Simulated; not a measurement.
Program: an electronic-structure code.

Input:

```yaml
crystal:
  periodic: [false, false, false]
  atoms:
    - { symbol: B, position_ang: [-1.86929, 0.843489, -0.281578] }
    - { symbol: C, position_ang: [-0.760575, 0.510506, -1.277189] }
    - { symbol: Ga, position_ang: [0.76252, 0.22781, 0.008043] }
    - { symbol: C, position_ang: [1.372105, -1.30926, 1.063858] }
    - { symbol: F, position_ang: [1.821772, 1.660539, 0.076077] }
    - { symbol: H, position_ang: [-2.07131, 1.994317, 0.067707] }
    - { symbol: H, position_ang: [-2.510249, -0.047604, 0.254035] }
    - { symbol: H, position_ang: [-0.373656, 1.320452, -1.925549] }
    - { symbol: H, position_ang: [-0.80995, -0.475728, -1.783789] }
    - { symbol: H, position_ang: [2.398659, -1.582535, 0.747303] }
    - { symbol: H, position_ang: [1.412448, -1.012744, 2.131737] }
    - { symbol: H, position_ang: [0.704425, -2.184542, 0.953343] }
basis:
  gaussian: { orbitals: def2-SVP }
hamiltonian:
  xc: pbe
neb:
  order_check: false
  images: 5
  f_tol: 0.03
  max_iterations: 8
  final_atoms:
    - { symbol: B, position: [-1.8638028, 0.84299206, -0.27293354] }
    - { symbol: C, position: [-0.76464488, 0.51108842, -1.27893856] }
    - { symbol: Ga, position: [0.76596196, 0.22603857, -0.00165318] }
    - { symbol: C, position: [1.36859214, -1.30746402, 1.06311252] }
    - { symbol: F, position: [1.83493183, 1.65252016, 0.04925865] }
    - { symbol: H, position: [-2.4980817, -0.04841371, 0.27015447] }
    - { symbol: H, position: [-2.06273367, 1.99350657, 0.07855141] }
    - { symbol: H, position: [-0.38157325, 1.32066969, -1.92995345] }
    - { symbol: H, position: [-0.81680455, -0.47537398, -1.78502439] }
    - { symbol: H, position: [2.41286739, -1.55612091, 0.78693978] }
    - { symbol: H, position: [1.35847667, -1.01966512, 2.13443856] }
    - { symbol: H, position: [0.72370985, -2.19507773, 0.92004573] }
  initial_path: idpp
```

Command:

```bash
$ dft run input.yaml --threads 2 --pin off --max-ram 3072MiB --backend cpu --events-out ev --progress --plain --runs-dir out
```

Question: Does this input run?

Answer: The input was rejected before any iteration.

```
Error: 12 input errors — fix all and re-run
  1. invalid value for `neb.final_atoms`: atom 0 takes position alone, and under basis.gaussian position_ang alone
  2. invalid value for `neb.final_atoms`: atom 1 takes position alone, and under basis.gaussian position_ang alone
  3. invalid value for `neb.final_atoms`: atom 2 takes position alone, and under basis.gaussian position_ang alone
  4. invalid value for `neb.final_atoms`: atom 3 takes position alone, and under basis.gaussian position_ang alone
  5. invalid value for `neb.final_atoms`: atom 4 takes position alone, and under basis.gaussian position_ang alone
  6. invalid value for `neb.final_atoms`: atom 5 takes position alone, and under basis.gaussian position_ang alone
  7. invalid value for `neb.final_atoms`: atom 6 takes position alone, and under basis.gaussian position_ang alone
  8. invalid value for `neb.final_atoms`: atom 7 takes position alone, and under basis.gaussian position_ang alone
  9. invalid value for `neb.final_atoms`: atom 8 takes position alone, and under basis.gaussian position_ang alone
 10. invalid value for `neb.final_atoms`: atom 9 takes position alone, and under basis.gaussian position_ang alone
 11. invalid value for `neb.final_atoms`: atom 10 takes position alone, and under basis.gaussian position_ang alone
 12. invalid value for `neb.final_atoms`: atom 11 takes position alone, and under basis.gaussian position_ang alone
```

The PBE/def2-SVP path search behind this (12 atoms in its input) lasted 0.03 s of wall time on 2 threads of Arm Neoverse N1. The host was shared with other jobs. The program was a development build.
